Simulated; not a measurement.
Values are calculated unless marked as measured or tabulated.
The thorium ion Th2+, 88 electrons, occupied as [Rn] 5f1 6d1 (the NIST ground configuration).

Level of theory: Dirac Kohn-Sham, PBE, spin-unpolarised, spherical densities, finite nucleus; open shells fill j = l - 1/2 first; Fermi nuclear charge, rms radius 5.7848 fm (a radial shooting solver on a logarithmic mesh with Libxc functionals).

Energy parts (Ry):
| part | energy |
|---|---|
| total | -53042.9369 |
| kinetic | 64141.4962 |
| electron-nucleus | -136068.0757 |
| Hartree | 19802.1047 |
| exchange-correlation | -918.4621 |

Orbitals (lengths in bohr, moments of r in powers of bohr; <r^-3> diverges for s and p1/2; r(90%) holds 90 % of the orbital's charge):
orbital  occ.  eigenvalue (Ry)      <r>  <r^-3>  r(90%)
1s1/2       2        -8060.803  0.01411       -  0.0261
2s1/2       2        -1493.744  0.05847       -  0.0924
2p1/2       2        -1440.683  0.04746       -  0.0801
2p3/2       4        -1188.391  0.05741   32620  0.0933
3s1/2       2        -374.7366   0.1521       -   0.225
3p1/2       2        -350.3317   0.1430       -   0.216
3p3/2       4        -292.5503   0.1610    8014   0.241
3d3/2       4        -253.0925   0.1390    1422   0.216
3d5/2       6        -241.2321   0.1443    1108   0.223
4s1/2       2        -94.62926   0.3317       -   0.475
4p1/2       2        -83.65250   0.3303       -   0.479
4p3/2       4        -68.76307   0.3663    2086   0.529
4d3/2       4        -51.05522   0.3643   345.1   0.540
4d5/2       6        -48.30042   0.3752   261.9   0.556
4f5/2       6        -25.07449   0.3677   63.47   0.572
4f7/2       8        -24.37232   0.3732   59.56   0.580
5s1/2       2        -21.28410   0.6988       -   0.987
5p1/2       2        -17.10022   0.7294       -    1.04
5p3/2       4        -13.69746   0.8088   474.5    1.15
5d3/2       4         -7.56106   0.9169   63.53    1.34
5d5/2       6         -7.06292   0.9458   47.56    1.38
6s1/2       2         -4.07314    1.555       -    2.21
6p1/2       2         -2.89206    1.742       -    2.50
6p3/2       4         -2.34144    1.966   74.42    2.83
6d3/2       1         -1.02724    2.824   5.640    4.21
5f5/2       1         -1.00876    1.644   4.233    2.70
6d5/2       0         -0.98369    2.928   4.150    4.37
5f7/2       0         -0.96499    1.692   3.844    2.79

The highest occupied level is 5f5/2 at -13.725 eV. The density falls to 0.001 e/bohr^3 at r = 4.13 bohr. The electron density at the nucleus is 5.216e+06 e/bohr^3. Summed over all electrons, <r^2> = 62.63 bohr^2, which gives a Langevin (diamagnetic) susceptibility term of -49.6 x 10^-6 cm^3/mol. For comparison, the ionisation energy in NIST's Atomic Spectra Database is 18.32 eV (semi-empirical). In exact Kohn-Sham theory the highest level is minus the ionisation energy, but local and semilocal functionals leave it too shallow, through self-interaction and a potential that decays too fast; potentials with the right tail come closer.

Beside tabulated values, note that spin-unpolarised runs miss the spin-polarisation part of the exchange energy of open shells.

Timing: the calculation behind this took 0.15 s (wall time) on one thread (processor not recorded).
